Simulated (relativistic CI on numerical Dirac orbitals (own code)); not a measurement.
Ions with 72 electrons, Cm XXV to Lr XXXII

Computed by Dirac-Coulomb-Breit CI, KLI orbitals optimised for each configuration, model QED, unscaled Slater integrals (own radial code, finite nucleus).

Configurations in the expansion (outside the closed core [Kr] 4d10 4f14): 5s²5p⁶5d⁴, 5s²5p⁶5d³6s, 5s²5p⁶5d³5f, 5s²5p⁵5d⁵, 5s5p⁶5d⁵, 5s²5p⁶5d³6d, 5s²5p⁶5d²6s², 5s²5p⁶5d5f6s², 5s²5p⁶5d6s²6d. Double excitations out of closed p, d and f shells are left out; levels of such configurations are missing from the list, as are those of other unlisted configurations, and high levels can miss mixing partners.

Energies above each ion's lowest level, in eV. Levels are followed by their leading LS label, which can pass from one level to another where the coupling changes.

```tsv
Ion	5s²5p⁶5d⁴ ³P0	5s²5p⁶5d⁴ ⁵D1	5s²5p⁶5d⁴ ³F4	5s²5p⁶5d⁴ ⁵D2	5s²5p⁶5d⁴ ³F3	5s²5p⁶5d⁴ ⁵D0	5s²5p⁶5d⁴ ⁵D2'
Cm XXV	0	11.557	15.006	15.245	16.191	25.46	25.868
Bk XXVI	0	12.611	16.137	16.439	17.387	27.609	27.977
Cf XXVII	0	13.724	17.325	17.689	18.638	29.876	30.205
Es XXVIII	0	14.898	18.573	18.996	19.948	32.265	32.558
Fm XXIX	0	16.133	19.883	20.363	21.318	34.779	35.038
Md XXX	0	17.434	21.258	21.792	22.751	37.423	37.648
No XXXI	0	18.8	22.698	23.285	24.248	40.2	40.394
Lr XXXII	0	20.235	24.206	24.844	25.812	43.114	43.278
```

The lowest level keeps the configuration 5s²5p⁶5d⁴ and J = 0 throughout.

Between Z = 100 and 103 the energy of 5s²5p⁶5d⁴ ⁵D1 follows a local power law Z^7.7. For orientation: electrostatic splittings inside a shell grow about linearly with the screened charge, excitations that change n as its square, and fine structure as its fourth power; written in Z itself the exponents are larger, since the screened charge grows faster in proportion.

Run times: 8 timed runs behind this took 1.5 s of wall time each, on one thread of Arm Neoverse N1. The hosts were shared with other jobs.
